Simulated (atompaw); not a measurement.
**PBE PAW (atompaw) dataset for vanadium (V), scalar-relativistic all-electron reference.**

atompaw 4.2.0.5 input, output lines left out:

```
V 23
GGA-PBE scalarrelativistic loggrid 1500 logderivrange -8 5 326
4 4 3 0 0 0
4 0 1
4 1 0
3 2 3
0 0 0
c
c
v
v
c
v
v
v
2
1.80 1.40 1.75 1.10
n
n
y
-0.15
n
custom rrkj gramschmidtortho besselshape
3 0 troulliermartins
1.40
1.40
1.05
1.80
1.80
1.30
```

All-electron outer shells of the reference configuration (PBE, scalar-relativistic, ld1.x):

| shell | level (eV) | outermost node (bohr) | outermost maximum (bohr) |
| --- | --- | --- | --- |
| 2p | -510.70 | – | 0.21 |
| 3s | -77.83 | 0.38 | 0.82 |
| 3p | -51.65 | 0.35 | 0.84 |
| 3d | -12.63 | – | 0.90 |
| 4s | -10.90 | 1.17 | 2.59 |
| 4p | -6.83 | 1.29 | 3.20 |

Does this generation succeed?

No. atompaw 4.2.0.5 stopped with "atompaw: The overlap operator has at least one negative eigenvalue!": the overlap operator built from these waves and projectors is not positive definite.

The atompaw run behind this lasted 2.5 s of wall time on one thread (processor not recorded).
